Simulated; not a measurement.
Reaction (ligand exchange at the Si–C bond): `C[SiH2]C1CC1` + `OC(F)(F)F` → `C[SiH2]OC(F)(F)F` + `C1CC1`

Computed with an electronic-structure code on PBE0-D4/def2-TZVP structures; ΔE is electronic, products minus reactants. CBS: MP2 limit from def2 TZ/QZ plus the TZ coupled-cluster correction, frozen cores. Functionals use def2-TZVPP. B3LYP here is the variant with VWN-RPA as its local correlation; programs differ in this. One conformer a species, not always the lowest.

`C[SiH2]C1CC1`:

Cartesian coordinates in Å:
```
C -0.438 -1.951 -1.263
Si -0.839 -0.807 0.162
C -0.106 0.881 -0.072
C 0.233 1.731 1.126
C 1.331 1.129 0.319
H -0.854 -2.947 -1.097
H -0.852 -1.566 -2.198
H 0.643 -2.050 -1.387
H -0.275 -1.355 1.431
H -2.319 -0.715 0.322
H -0.445 1.434 -0.944
H 0.044 1.323 2.113
H 0.068 2.799 1.048
H 1.919 1.784 -0.313
H 1.892 0.310 0.754
```

`OC(F)(F)F`:

Z-matrix (Å, degrees):
```
C
F 1 1.340
F 1 1.319 2 108.6
O 1 1.341 2 112.3 3 -120.0
F 1 1.340 2 106.5 3 116.8
H 4 0.964 1 109.1 2 -59.9
```

`C[SiH2]OC(F)(F)F`:

Z-matrix (Å, degrees):
```
C
Si 1 1.852
H 1 1.092 2 111.0
H 1 1.092 2 110.9 3 -120.8
H 1 1.094 2 109.9 3 119.7
O 2 1.686 1 110.5 3 64.0
H 2 1.479 1 112.2 3 178.4
H 2 1.483 1 111.9 3 -56.5
C 6 1.323 2 127.1 1 -83.0
F 9 1.328 6 110.3 2 161.3
F 9 1.348 6 112.3 2 41.3
F 9 1.339 6 112.2 2 -78.7
```

`C1CC1`:

Cartesian coordinates in Å:
```
C -0.221 0.743 0.383
C 0.756 -0.064 -0.414
C -0.535 -0.678 0.031
H 0.025 0.969 1.413
H -0.769 1.526 -0.126
H 1.667 -0.387 0.075
H 0.873 0.170 -1.464
H -1.296 -0.861 -0.718
H -0.502 -1.418 0.821
```

```
             level  ΔE (kJ/mol)  difference from CCSD(T)/CBS
            PBE-D4        -81.8                          9.9
         r2SCAN-D4        -93.0                         -1.3
           PBE0-D4        -84.8                          6.9
          B3LYP-D4        -96.2                         -4.5
           ωB97X-V        -94.7                         -3.0
           ωB97M-V        -93.6                         -1.9
            r2SCAN        -93.7                         -2.0
              PBE0        -86.7                          5.0
     HF/def2-TZVPP       -110.8                        -19.1
SCS-MP2/def2-TZVPP        -94.5                         -2.8
CCSD(T)/def2-TZVPP        -91.1                          0.6
    MP2/def2-QZVPP        -90.9                          0.8
SCS-MP2/def2-QZVPP        -95.1                         -3.4
      HF/CBS(def2)       -112.3                        -20.6
     MP2/CBS(def2)        -90.7                          1.0
    CCSD/CBS(def2)        -94.7                         -3.0
       CCSD(T)/CBS        -91.7                            0
```

Largest T1 diagnostic among the species: 0.011.

The D4 term adds +3.3 kJ/mol with B3LYP and +1.9 kJ/mol with PBE0; it sums over pairs of atoms, weighted by their polarisabilities, and B3LYP, whose exchange is more repulsive, gets the larger term. In def2-TZVPP, CCSD(T) changes the Hartree–Fock value by +19.7 kJ/mol (the triples alone add +3.0 kJ/mol) and MP2 changes it by +20.7 kJ/mol.

CCSD(T)/CBS has its own doubt, a few kJ/mol and more with outer-core shells, so smaller differences from it don't rank the levels.

Wall-clock times of runs on species here (6 to 15 atoms): PBE-D4/def2-TZVPP single point (4 runs), 1.2 to 7 s each on 2 to 4 threads, plus one NVIDIA H100 GPU for one of the runs; B3LYP-D4/def2-TZVPP single point (4 runs), 2.2 to 7.5 s each on 2 to 4 threads, plus one NVIDIA H100 GPU for one of the runs; wB97X-V/def2-TZVPP single point (4 runs), 3.2 to 11 s each on 2 to 4 threads, plus one NVIDIA H100 GPU for one of the runs; B97M-V/def2-TZVPP single point (3 runs), 3.9 to 22 s each on 2 threads, plus one NVIDIA H100 GPU for one of the runs; PBE0-D4/def2-TZVP relaxation (4 runs), 8 to 59 s each on 2 to 4 threads, plus one NVIDIA H100 GPU for one of the runs; PBE0-D4/def2-TZVP vibrational analysis (2 runs), 60 to 75 s each on 2 threads. The processor was AMD EPYC 9R45 (where recorded). Some hosts and some GPUs were shared, so the times are rough. The program was a development build.
